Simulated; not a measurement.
# Worked example: the barrier

An elementary step of C₂H₆BClO, closed shell (C₂H₆BClO ([CH3][CH2][B]([OH])[Cl]) → C₂H₆ (CC) + BClO; bonds formed: C2–H5; bonds broken: B1–C2, O4–H5). “Start” is the structure reached by relaxing down from the saddle towards the reactants; PBE0-D4/def2-TZVP structures. The saddle:

```xyz
11
angstrom
B -0.4177 1.3295 0.5830
C 0.6036 0.0442 -0.1957
C -0.1849 -1.2510 -0.2818
O -0.6386 2.3029 -0.2096
H 0.1072 1.1676 -0.6370
Cl -0.8515 0.8972 2.2319
H 1.1542 0.2119 -1.1397
H 1.3877 0.0496 0.5641
H -0.9668 -1.1831 -1.0406
H -0.6603 -1.4831 0.6712
H 0.4671 -2.0856 -0.5459
```

Program: an electronic-structure code. Basis: def2-TZVPP and def2-QZVPP. Cores are frozen in the correlated methods.

Energies in eV:

| quantity | saddle | start |
| --- | --- | --- |
| Hartree–Fock, triple zeta (X = 3) | -17370.16673 | -17373.72932 |
| Hartree–Fock, quadruple zeta (X = 4) | -17370.74510 | -17374.30380 |
| MP2 correlation, X = 3 | -24.77300 | -23.90940 |
| MP2 correlation, X = 4 | -26.60767 | -25.74555 |
| CCSD(T) correlation, X = 3 | -26.87837 | -26.14376 |

**Question.** Work out the barrier at the basis limit: extrapolate Hartree–Fock as E(X) = E∞ + A exp(−7.88 √X) and the MP2 correlation as E(X) = E∞ + B X^−2.97 (the exponents that Neese and Valeev fitted for def2-TZVPP and QZVPP), then add CCSD(T) − MP2 in triple zeta.

**Answer.** Each step is linear, so take the differences first (saddle − start): Hartree–Fock 3.56259 (X = 3) and 3.55870 (X = 4); MP2 correlation -0.86360 and -0.86212; CCSD(T) correlation -0.73461.
Two points give E∞ = E(4) + w [E(4) − E(3)], with w = 1/(exp(7.88 (2 − √3)) − 1) = 0.1377 for Hartree–Fock and w = 1/((4/3)^2.97 − 1) = 0.7407 for the correlation.
Hartree–Fock: 3.55870 + 0.1377 × (-0.00389) = 3.5582 eV.
MP2 correlation: -0.86212 + 0.7407 × 0.00148 = -0.8610 eV.
CCSD(T) − MP2: -0.73461 − (-0.86360) = 0.1290 eV.
Sum: 3.5582 + (-0.8610) + 0.1290 = 2.8262 eV, or 65.17 kcal/mol. Plain CCSD(T) in triple zeta gives 2.8280 eV, so the larger basis shifts the result by -0.0018 eV.

T1 diagnostic: at most 0.014.

Labels in which every atom is bracketed show which atoms are joined, not bond orders.

For scale, one of the runs: CCSD(T)/def2-TZVPP, 250 basis functions, launched by `dft run in.yaml --threads 4 --pin off --events-out ev --progress --plain --max-ram 9574MiB`. Time: 110 s of wall clock on 4 CPU threads of an Arm Neoverse V2; the host was shared. Peak host memory: 5.5 GiB.
